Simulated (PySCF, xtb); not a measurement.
C3H6N2Si, SMILES N1=CC=N[SiH2]C1. The values are those of a single conformer.

Harmonic wavenumbers (cm⁻¹) from GFN2-xTB in xtb 6.7.1 at its own minimum, in rising order: 43, 192, 359, 387, 462, 480, 588, 646, 705, 724, 753, 780, 795, 862, 918, 924, 1035, 1158, 1256, 1305, 1334, 1427, 1653, 1711, 2288, 2292, 2917, 2935, 2947, 3003.

Q: What does PBE-D3(BJ)/def2-SVP run with PySCF give at its own minimum? (An estimate is asked for; the answer gives what the named calculation found.)

A: 78, 226, 354, 432, 445, 502, 640, 678, 696, 757, 811, 829, 859, 886, 913, 959, 985, 1138, 1208, 1330, 1347, 1354, 1613, 1685, 2164, 2179, 2926, 2950, 3010, 3012. Paired by order, the mean absolute difference is 38 cm⁻¹ and the zero-point energies are 52.7 and 52.8 kcal/mol.
